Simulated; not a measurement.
One start relaxed at several levels (unnamed code in def2-TZVP; the program runs unrestricted): [H7Si3]+, multiplicity 3.

```xyz
10

Si     2.3016     0.3125     0.1809
Si     0.0153    -0.3846    -0.4229
Si    -2.2928    -0.0605     0.1570
H      2.9429    -0.8922     0.6393
H      2.1197     1.3040     1.1829
H      2.8368     0.8698    -1.0106
H      0.0968    -1.2997    -1.5434
H     -2.9311    -1.3423     0.2611
H     -2.8143     0.8087    -0.9088
H     -2.2748     0.6842     1.4646
```
Charge +1, spin multiplicity 3.

Bonds are judged by distance (1.2 times the sum of covalent radii, 1.32 for bridging hydrogen, 1.5 where pieces are held stiffly; atoms across a flat four-ring of two O, N, S or halogen bridges, and doubly bridged s-block atoms, are not joined).

The multiplicity alone is fixed; the levels may sit in different spatial states.

| level | first stationary point | lowering from it (kcal/mol) | final structure | point group | Si–Si bonds (Å) | Si–H bonds (Å) | lowest mode (cm⁻¹) | rough cost (core-s, shared machine) |
|---|---|---|---|---|---|---|---|---|
| PBE | minimum | 0.0 | same bonds | C1 | 2.462 to 2.467 | 1.485 to 1.499 | 62 | 300 |
| r2SCAN | minimum | 0.0 | same bonds | C1 | 2.451 to 2.457 | 1.475 to 1.486 | 86 | 500 |
| B3LYP (VWN5) | minimum | 0.0 | same bonds | Cs | 2.495 to 2.497 | 1.471 to 1.486 | 26 | 500 |
| PBE0 | minimum | 0.0 | same bonds | C1 | [?] | [?] | 82 | 400 |

Estimate the withheld PBE0 entries.


- PBE0, Si–Si bonds (Å): 2.461 to 2.466
- PBE0, Si–H bonds (Å): 1.476 to 1.488

PBE: At this level the state lies 36.5 kcal/mol above the end found at multiplicity 1.
PBE: At the end point <S²> = 2.00.
r2SCAN: At this level the state lies 34.1 kcal/mol above the end found at multiplicity 1.
r2SCAN, B3LYP (VWN5), PBE0: At the end point <S²> = 2.01.
B3LYP (VWN5): At this level the state lies 39.9 kcal/mol above the end found at multiplicity 1.
PBE0: At this level the state lies 37.3 kcal/mol above the end found at multiplicity 1.
